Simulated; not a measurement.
Question: These are the eigenvalues of the occupied orbitals of an atom or ion with whole-number occupations (eV). Calculated with a radial shooting solver on a logarithmic mesh with Libxc functionals: scalar-relativistic Kohn-Sham, PBE, spin-unpolarised, spherical densities, point nucleus.

orbital  eigenvalue
1s        -150486.5
2s        -29326.55
2p        -23264.90
3s        -7644.216
3p        -6002.665
3d        -4819.143
4s        -2065.351
4p        -1532.605
4d        -1081.500
4f        -631.2761
5s        -485.9401
5p        -314.1750
5d        -157.8439
6s         -71.9579
6p         -31.4802
5f         -15.1327
7s          -5.3866
6d          -1.9902

Which element is it, and in what charge state? The configuration may be excited.

Answer: Z = 102, nobelium, charge 0: No in [Rn] 5f12 6d3 7s1. The list shows which subshells hold electrons but not how many an open one holds; the 1s level, -5530.3 hartree, gives Z - s = 105.2 by -(Z - s)^2/2, which with screening and relativity narrows Z to a few neighbours, and the depths of the outer levels then fix element, charge and occupations together.

The run behind this took 0.19 s of wall time on one thread (processor not recorded).
